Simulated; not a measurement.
Ionisation of the hassium ion Hs2+, [Rn] 5f14 6d5 7s1, to [Rn] 5f14 6d4 7s1 as the strength of local exchange is varied. Method: Dirac Kohn-Sham, Slater X-alpha exchange (alpha = 2/3 is LDA exchange), no correlation, spin-unpolarised, spherical densities, point nucleus; open shells fill j = l - 1/2 first; computed with a radial shooting solver on a logarithmic mesh with Libxc functionals.

| alpha | E(Hs2+) (hartree) | exchange (hartree) | IE (eV) | -e of the level emptied (eV) | <r> of it (bohr) |
|---|---|---|---|---|---|
| 0.609 | -42877.4706 | -566.5883 | 24.972 | 19.758 (6d5/2) | 2.000 |
| 0.611 | -42879.3313 | -568.4747 | 25.002 | 19.786 (6d5/2) | 1.999 |
| 0.667 | -42931.4666 | -621.3604 | 25.851 | 20.575 (6d5/2) | 1.975 |
| 0.825 | -43078.9172 | -771.2818 | 28.334 | 22.893 (6d5/2) | 1.910 |
| ? | -43236.2739 | -931.8382 | 31.113 | 25.505 (6d5/2) | 1.847 |

Which alpha was used in the last row?

Answer. alpha = 0.993. NIST Atomic Spectra Database: 29.3 +/- 0.5 eV (semi-empirical). The Delta-SCF value meets it near alpha = 0.88. Spin polarisation and multiplet splitting are left out, so open shells lie too high by an amount that depends on their filling.

Beside tabulated values, note that spin-unpolarised runs miss the spin-polarisation part of the exchange energy of open shells.

Cost: 10 timed runs behind this took 0.23 to 0.25 s of wall time each (median 0.24 s), on one thread (processor not recorded).
